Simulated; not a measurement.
Md XXIII, configuration [Xe] 4f14 5d10 6s1 (the NIST ground configuration). Method: Dirac Kohn-Sham, PBE, spin-unpolarised, spherical densities, point nucleus; computed with a radial shooting solver on a logarithmic mesh with Libxc functionals.

Unscreened Slater integrals over Kohn-Sham orbitals (hartree). Large and small components are both included. Empty in this configuration: 6p1/2.

| integral | value |
|---|---|
| F0(6s1/2,6s1/2) | 0.90926 |
| F0(6s1/2,5d5/2) | 1.0363 |
| G2(6s1/2,5d5/2) | 0.18830 |
| F0(6s1/2,5d3/2) | 1.0437 |
| G2(6s1/2,5d3/2) | 0.17061 |
| F0(6s1/2,5p3/2) | 1.0569 |
| G1(6s1/2,5p3/2) | 0.12842 |
| F0(6s1/2,6p1/2) | 0.89168 |
| G1(6s1/2,6p1/2) | 0.61800 |
| F0(5d5/2,5d5/2) | 1.3188 |
| F2(5d5/2,5d5/2) | 0.70093 |
| F4(5d5/2,5d5/2) | 0.48389 |
| F0(5d5/2,5d3/2) | 1.3373 |
| F2(5d5/2,5d3/2) | 0.70930 |
| G2(5d5/2,5d3/2) | 0.70596 |
| G4(5d5/2,5d3/2) | 0.48750 |
| F0(5d5/2,5p3/2) | 1.3704 |
| F2(5d5/2,5p3/2) | 0.72693 |
| G1(5d5/2,5p3/2) | 0.91951 |
| G3(5d5/2,5p3/2) | 0.58605 |
| F0(5d5/2,6p1/2) | 1.0078 |
| G3(5d5/2,6p1/2) | 0.14993 |
| F0(5d3/2,5d3/2) | 1.3570 |
| F2(5d3/2,5d3/2) | 0.72005 |
| F0(5d3/2,5p3/2) | 1.3920 |
| F2(5d3/2,5p3/2) | 0.74120 |
| G1(5d3/2,5p3/2) | 0.94112 |
| G3(5d3/2,5p3/2) | 0.60093 |
| F0(5d3/2,6p1/2) | 1.0147 |
| G1(5d3/2,6p1/2) | 0.14405 |
| F0(5p3/2,5p3/2) | 1.4310 |
| F2(5p3/2,5p3/2) | 0.77053 |
| F0(5p3/2,6p1/2) | 1.0269 |
| G2(5p3/2,6p1/2) | 0.11219 |
| F0(6p1/2,6p1/2) | 0.87552 |

Timing: the run behind this needed 0.2 s of wall time on one thread (processor not recorded).
